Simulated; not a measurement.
The input:
Input:
```yaml
crystal:
  periodic: [false, false, false]
  atoms:
    - {symbol: P, position_ang: [0.00000000, 0.00000000, 0.00000000]}
basis:
  gaussian:
    orbitals: 6-31G
hamiltonian:
  xc: b3lyp
total_charge: 1
magnetization: {spin_polarized: true, initial_magnetization: 2}
```

**Question.** What does this run give for the total energy, number of basis functions, <S^2>?

**Answer.** 
```json
{
  "total_energy": "-340.8724 Eh",
  "number_of_basis_functions": "13",
  "<S^2>": "2.000"
}
```
